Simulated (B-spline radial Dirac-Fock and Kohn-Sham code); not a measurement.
Scattering functions of Ta³⁷⁺

System: the Ta³⁷⁺ ion in the configuration 1s2 2s2 2p6 3s2 3p6 3d10 4s2 4p6.

Input of the calculation (task.json; shells as n, l, electrons):

```json
{"items": [{
  "Z": 73,
  "q": 37,
  "cfg": [[1, 0, 2], [2, 0, 2], [2, 1, 6], [3, 0, 2], [3, 1, 6], [3, 2, 10], [4, 0, 2], [4, 1, 6]],
  "A": 181,
  "rrms": 5.3507,
  "do": ["scatter"],
  "s": [0.0, 0.06, 0.07, 0.09, 0.11, 0.14, 0.18, 0.22, 0.28, 0.35, 0.45, 0.56, 0.71, 0.89, 1.12, 1.4, 1.77, 2.22, 2.79, 3.51, 4.42, 5.56, 6.99],
  "pz": [0, 0.1, 0.15, 0.22, 0.32, 0.47, 0.68, 1.0, 1.5, 2.2, 3.2, 4.7, 6.9, 10.0, 15.0, 22.0, 32.0, 47.0, 69.0, 100.0, 150.0],
  "hv_scatter": [1000, 5000, 8047.8, 17479.3, 20000, 50000, 100000, 200000]
}]}
```

Command: `python xray_run.py task.json out`

The computed values come from a radial atomic solver: Dirac-Fock orbitals of the configuration average with a finite nucleus. f₀ is the Fourier transform of the spherical electron density, S the Waller-Hartree incoherent function, and s = sin θ/λ.

```
s (Å⁻¹)      f₀       S
      0  36.000   0.000
   0.06  35.936   0.064
   0.07  35.913   0.086
   0.09  35.856   0.142
   0.11  35.786   0.212
   0.14  35.654   0.341
   0.18  35.432   0.558
   0.22  35.157   0.822
   0.28  34.653   1.300
   0.35  33.937   1.960
   0.45  32.709   3.047
   0.56  31.143   4.362
   0.71  28.791   6.221
   0.89  25.887   8.399
   1.12  22.428  10.975
    1.4  18.932  13.724
   1.77  15.468  16.657
   2.22  12.319  19.446
   2.79   9.220  22.376
   3.51   6.649  25.347
   4.42   5.129  28.089
   5.56   4.196  30.392
   6.99   3.175  32.212
```

f₀ starts at the number of electrons, 36, and has fallen to half at s ≈ 1.50 Å⁻¹. The sum of ⟨r²⟩ over the electrons is 2.416 bohr².
